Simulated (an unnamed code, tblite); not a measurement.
Removing and adding an electron: Ti(NEt2)F3 (C₄H₁₀F₃NTi). Total charge 0; singlet. Geometry: r2SCAN-D4/def2-SVP. The unnamed code, gas phase; energy differences of separate SCF runs; the oxidised species was run as a doublet alone; the reduced species was run as a doublet alone.

```xyz
19

Ti   -1.947   -0.573    0.935
N    -0.386   -0.114    0.064
C    -0.007   -0.390   -1.314
C    -0.011    0.850   -2.204
C     0.580    0.557    0.931
C     1.693   -0.364    1.423
H    -0.715   -1.135   -1.716
H     0.992   -0.870   -1.335
H    -1.013    1.307   -2.227
H     0.703    1.611   -1.852
H     0.271    0.582   -3.234
H     0.996    1.440    0.409
H     0.032    0.970    1.800
H     1.263   -1.203    1.991
H     2.279   -0.774    0.586
H     2.385    0.185    2.080
F    -2.692    0.903    1.547
F    -1.478   -1.541    2.334
F    -2.944   -1.439   -0.217
```

The xTB rows come from tblite. HOMO above LUMO, or a gap near zero within one spin, warns that the state may not be the lowest or that an electron is smeared out.

```json
{"level": "GFN1-xTB", "−HOMO (eV)": "11.55", "vertical IE (eV)": "14.56", "−LUMO (eV)": "9.77", "vertical EA (eV)": "6.61", "HOMO–LUMO gap (eV)": "1.78", "IE − EA (eV)": "7.95", "remarks": "–"}
{"level": "GFN2-xTB", "−HOMO (eV)": "10.06", "vertical IE (eV)": "13.37", "−LUMO (eV)": "7.77", "vertical EA (eV)": "4.43", "HOMO–LUMO gap (eV)": "2.29", "IE − EA (eV)": "8.94", "remarks": "–"}
{"level": "PBE-D4/def2-SVP", "−HOMO (eV)": "5.81", "vertical IE (eV)": "–", "−LUMO (eV)": "2.84", "vertical EA (eV)": "-0.55", "HOMO–LUMO gap (eV)": "2.98", "IE − EA (eV)": "–", "remarks": "HOMO above zero (-1 doublet), gap within one spin near zero (-1 doublet)"}
{"level": "PBE-D4/def2-TZVP", "−HOMO (eV)": "6.00", "vertical IE (eV)": "8.84", "−LUMO (eV)": "3.03", "vertical EA (eV)": "–", "HOMO–LUMO gap (eV)": "2.97", "IE − EA (eV)": "–", "remarks": "–"}
{"level": "revPBE-D4/def2-TZVP", "−HOMO (eV)": "5.92", "vertical IE (eV)": "8.82", "−LUMO (eV)": "2.92", "vertical EA (eV)": "–", "HOMO–LUMO gap (eV)": "2.99", "IE − EA (eV)": "–", "remarks": "–"}
{"level": "PBE0-D4/def2-SVP", "−HOMO (eV)": "7.25", "vertical IE (eV)": "–", "−LUMO (eV)": "1.99", "vertical EA (eV)": "0.04", "HOMO–LUMO gap (eV)": "5.25", "IE − EA (eV)": "–", "remarks": "HOMO above zero (-1 doublet)"}
{"level": "PBE0-D4/def2-TZVP", "−HOMO (eV)": "7.32", "vertical IE (eV)": "9.02", "−LUMO (eV)": "2.01", "vertical EA (eV)": "–", "HOMO–LUMO gap (eV)": "5.31", "IE − EA (eV)": "–", "remarks": "–"}
```

   A HOMO above zero means that the electron is unbound at that level or that self-interaction error raises the level; the energy of removing that electron tells which. Raw xTB energy differences between charge states are shifted by several eV; the methods need an empirical correction for them. Sets without diffuse functions give affinities that are too small. A negative affinity means that the extra electron isn't bound; its size then hangs on the basis.

Wall time of the runs with 19 atoms in the input: PBE-D4/def2-SVP single point in the unnamed code (2 runs), 3.8 to 12 s each on 4 threads; PBE-D4/def2-TZVP single point in the unnamed code (2 runs), 6.5 to 14 s each on 4 threads; revPBE-D4/def2-TZVP single point in the unnamed code (2 runs), 6.5 to 15 s each on 4 threads; PBE0-D4/def2-SVP single point in the unnamed code (2 runs), 6 to 22 s each on 4 threads; PBE0-D4/def2-TZVP single point in the unnamed code (2 runs), 14 to 26 s each on 4 threads. They ran on Arm Neoverse V2. The times give a sense of scale, and aren't a controlled comparison. The hosts were shared with other jobs. The unnamed code was a development build.
